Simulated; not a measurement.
Am III, 93 electrons, occupied as [Rn] 5f5 6f2 (not the ground configuration). Method: Dirac Kohn-Sham, PBE, spin-unpolarised, spherical densities, finite nucleus; open shells fill j = l - 1/2 first; Fermi nuclear charge, rms radius 5.9048 fm; computed with a radial shooting solver on a logarithmic mesh with Libxc functionals.

X-ray form factor f0, the Fourier transform of the density (f0(0) = 93):

sin(theta)/lambda (1/angstrom)  f0 (electrons)
0.05                                    91.323
0.1                                     87.886
0.15                                    84.097
0.2                                     79.942
0.25                                    75.545
0.3                                     71.222
0.4                                     63.511
0.5                                     57.184
0.6                                     51.907
0.8                                     43.428
1                                       36.936
1.25                                    30.690
1.5                                     25.718
2                                       18.665

Cost: the run behind this took 0.17 s (wall time) on one thread (processor not recorded).
